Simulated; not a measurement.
Ionisation ladder of bismuth, from Bi44+ to Bi65+. Each ion is in the ground configuration listed by NIST, and IE = E(next ion) - E(this ion). All-electron calculation, scalar-relativistic Kohn-Sham, PBE, spin-unpolarised, spherical densities, point nucleus. Program: a radial shooting solver on a logarithmic mesh with Libxc functionals.

species,configuration,"IE, Delta-SCF (eV)",-e(HOMO) (eV),HOMO,<r> HOMO (bohr),"IE, NIST (eV)",kind,error (eV)
Bi44+,[Kr] 4d3,2237.8,2206.7,4d,0.356,2253,theory,-15.2
Bi45+,[Kr] 4d2,2302.8,2271.5,4d,0.353,2321,theory,-18.2
Bi46+,[Kr] 4d1,2368.4,2336.8,4d,0.351,2385,theory,-16.6
Bi47+,[Kr],2693.4,2662.5,4p,0.352,2641,theory,+52.4
Bi48+,[Ar] 3d10 4s2 4p5,2759.0,2728.0,4p,0.350,2703,theory,+56.0
Bi49+,[Ar] 3d10 4s2 4p4,2824.9,2793.7,4p,0.349,2771,theory,+53.9
Bi50+,[Ar] 3d10 4s2 4p3,2890.9,2859.6,4p,0.347,2835,theory,+55.9
Bi51+,[Ar] 3d10 4s2 4p2,2957.0,2925.7,4p,0.345,3078,theory,-121.0
Bi52+,[Ar] 3d10 4s2 4p1,3023.3,2991.8,4p,0.344,3151,theory,-127.7
Bi53+,[Ar] 3d10 4s2,3348.8,3316.1,4s,0.332,3329,theory,+19.8
Bi54+,[Ar] 3d10 4s1,3418.0,3384.8,4s,0.331,3402,semi-emp.,+16.2
Bi55+,[Ar] 3d10,5649.5,5577.6,3d,0.152,5599,theory,+50.5
Bi56+,[Ar] 3d9,5800.8,5728.2,3d,0.151,5740,theory,+60.8
Bi57+,[Ar] 3d8,5953.6,5880.3,3d,0.150,5892,theory,+61.6
Bi58+,[Ar] 3d7,6107.8,6033.8,3d,0.149,6054,theory,+53.8
Bi59+,[Ar] 3d6,6263.5,6188.7,3d,0.148,6208,theory,+55.5
Bi60+,[Ar] 3d5,6420.6,6345.1,3d,0.147,6358,theory,+62.6
Bi61+,[Ar] 3d4,6579.0,6502.9,3d,0.146,6648,theory,-69.0
Bi62+,[Ar] 3d3,6738.8,6662.0,3d,0.145,6804,theory,-65.2
Bi63+,[Ar] 3d2,6899.8,6822.4,3d,0.144,6977,theory,-77.2
Bi64+,[Ar] 3d1,7062.1,6984.1,3d,0.143,7137,theory,-74.9
Bi65+,[Ar],7763.0,7695.4,3p,0.161,7580,theory,+183.0

Reference values: NIST Atomic Spectra Database (exp. = measured, semi-emp. = semi-empirical, theory = theoretical value adopted there). Errors are taken from the NIST values before rounding. The ionisation energy per charge of the ion left behind rises most, in proportion, at Bi55+ ([Ar] 3d10), from 62.146 to 100.88 eV. Spin polarisation and multiplet splitting are left out, so open shells lie too high by an amount that depends on their filling. Spin-orbit splitting is averaged out at the scalar-relativistic level.

Beside tabulated values, note that spin-unpolarised runs miss the spin-polarisation part of the exchange energy of open shells, and scalar-relativistic runs lack spin-orbit coupling.

Timing: 23 timed runs behind this took 0.09 to 0.15 s of wall time each (median 0.12 s), on one thread (processor not recorded).
